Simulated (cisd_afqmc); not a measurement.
Input (AFQMC/CISD/cc-pV(T+d)Z; cisd_afqmc is a phaseless AFQMC code with CISD trial states that reads the integrals written by the unnamed code): A basis named .json is the Basis Set Exchange file of that set.

Unnamed-code input:
```python
import cisd_afqmc

open("ham.yaml", "w").write("""\
crystal:
  periodic: [false, false, false]
  atoms:
    - {symbol: O, position_ang: [0.10381815, -0.92730019, 0.41468412]}
    - {symbol: Si, position_ang: [-0.03342914, 0.51790006, -0.13267861]}
    - {symbol: H, position_ang: [1.07089199, 1.24105253, -0.81367005]}
    - {symbol: H, position_ang: [-1.32932139, 1.23874770, -0.21791916]}
    - {symbol: H, position_ang: [-0.10410779, -2.31199954, -0.42838319]}
basis:
  gaussian:
    orbitals: cc-pV_T+d_Z.json
magnetization: {spin_polarized: true, initial_magnetization: 1}
correlation: {method: ccsd, electrons: outside_noble_gas, hamiltonian_folder: ham}
""")
rep = cisd_afqmc.dft("ham.yaml")
e_ccsd = rep["correlation"]["coupled_cluster"]["energy"]["hartree"]
out = cisd_afqmc.run("ham", e_ccsd, trial="CISD", walkers=1000, populations=1, threads=12, dt=0.005, steps=40, early=24, settle=10, least=100,
    cut=5e-5, rank_cut=2e-4, target=0.0004, seconds=1000, seed=4, memory=62639, gpu=True)
```

Output:

```
orbitals 105, occupied [7, 6], factors 522 of 642, rank of the doubles 470 of 1280
E(HF) = -365.465574
E(CCSD) on the cut factors = -365.847878, shift to the whole factors -0.000016
Energy of the trial state on the determinant = -365.847898
  tau behind 7.2 of longer steps, mean of the populations' last blocks
   2.0  -365.86440
   4.0  -365.86440
   6.0  -365.86542
   8.0  -365.86440
  10.0  -365.86505
  12.0  -365.86487
  14.0  -365.86504
  16.0  -365.86469
  18.0  -365.86718
  20.0  -365.86566
  22.0  -365.86526
blocks 100 (0 outliers left out), error by blocks joined: 1: 0.00020, 2: 0.00022, 4: 0.00027, 8: 0.00024
E(AFQMC/CISD) = -365.86520 +/- 0.00027
```

The determinant is spin-contaminated: <S^2> is 0.87, 0.12 over the pure value.
